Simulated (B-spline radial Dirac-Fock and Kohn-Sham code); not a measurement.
Model: Dirac-Fock ΔSCF + Breit + QED. Program: a radial B-spline solver. Free neutral atoms.

Question: Order these X-ray lines by photon energy, lowest first.
A. Ba Lβ6
B. In Lℓ
C. Md Mγ
D. Ho Lη
E. La Lα1
F. Lr Mα1

Answer: B (2902.0 eV), F (4220.8 eV), C (4522.9 eV), E (4650.5 eV), A (4984.4 eV), D (6783.0 eV).

Values without a named source are computed, but for edge energies of neutral atoms, which are taken from tables.
